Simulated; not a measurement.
All-electron atom: Tm4+ in [Kr] 4d10 4f13 5p6 (not the ground configuration).

Method: scalar-relativistic Kohn-Sham, PBE, spin-polarised, spherical densities, finite nucleus; open shells are filled with parallel spins first (spin-orbit coupling, left out, can overturn this in heavy ions); Fermi nuclear charge, rms radius 5.2256 fm; computed with a radial shooting solver on a logarithmic mesh with Libxc functionals.

Energy parts (eV):
| part | energy |
|---|---|
| total | -368964.88 |
| kinetic | 400941.62 |
| electron-nucleus | -903763.75 |
| Hartree | 141576.22 |
| exchange-correlation | -7718.98 |

Orbitals (lengths in bohr, moments of r in powers of bohr; r(max) is where P^2 peaks):
orbital  occ.  eigenvalue (eV)      <r>   <1/r>      <r^2>   r(max)
1s down     1        -59324.37  0.02001   79.07  0.0005486  0.01261
1s up       1        -59324.37  0.02001   79.07  0.0005486  0.01261
2s up       1        -10048.94  0.08488   18.42   0.008515  0.07189
2s down     1        -10048.93  0.08488   18.42   0.008515  0.07189
2p up       3        -8879.470  0.07541   16.97   0.006944  0.05854
2p down     3        -8879.463  0.07541   16.97   0.006944  0.05854
3s up       1        -2294.572   0.2210   6.801    0.05580   0.2032
3s down     1        -2294.127   0.2209   6.802    0.05579   0.2032
3p up       3        -1940.305   0.2203   6.343    0.05625   0.2001
3p down     3        -1939.860   0.2203   6.344    0.05623   0.2001
3d up       5        -1502.655   0.1998   6.010    0.04686   0.1632
3d down     5        -1502.317   0.1998   6.011    0.04684   0.1632
4s up       1        -490.2877   0.4983   2.870     0.2803   0.4645
4s down     1        -489.3655   0.4983   2.869     0.2804   0.4645
4p up       3        -373.9874   0.5290   2.621     0.3184   0.4859
4p down     3        -373.0805   0.5290   2.621     0.3185   0.4859
4d up       5        -219.4027   0.5722   2.315     0.3802   0.5017
4d down     5        -218.5102   0.5724   2.314     0.3804   0.5017
5s up       0         -99.5645    1.196   1.108      1.605    1.081
5s down     0         -99.1059    1.199   1.105      1.611    1.082
5p up       3         -71.3656    1.380  0.9435      2.147    1.223
5p down     3         -71.0240    1.384  0.9406      2.158    1.226
4f up       7         -50.3431   0.7512   1.737     0.7288   0.4967
4f down     6         -49.5348   0.7552   1.732     0.7384   0.4971
5d up       0         -37.9795    1.883  0.6750      4.045    1.599
5d down     0         -37.8133    1.890  0.6721      4.073    1.604
6p up       0         -26.5186    3.136  0.4114      10.95    2.959
6p down     0         -26.4591    3.142  0.4106      10.99    2.966

The highest occupied level is 4f down at -49.535 eV. The configuration is held as typed, so some empty levels lie below it. Spin moment in Bohr magnetons: 1. The electron density at the nucleus is 1.001e+06 e/bohr^3 (large components only). Summed over all electrons, <r^2> = 29.70 bohr^2, which gives a Langevin (diamagnetic) susceptibility term of -23.5 x 10^-6 cm^3/mol. The spin density at the nucleus is -2.843 e/bohr^3 (1s -0.007, 2s -0.246, 3s -3.521, 4s 0.931). The density falls to 0.001 e/bohr^3 at r = 3.01 bohr.

Run on one thread of a shared host, so times are rough (Arm Neoverse V2): 0.24 s of CPU time, 0.24 s wall, 15 iterations on 2228 mesh points.
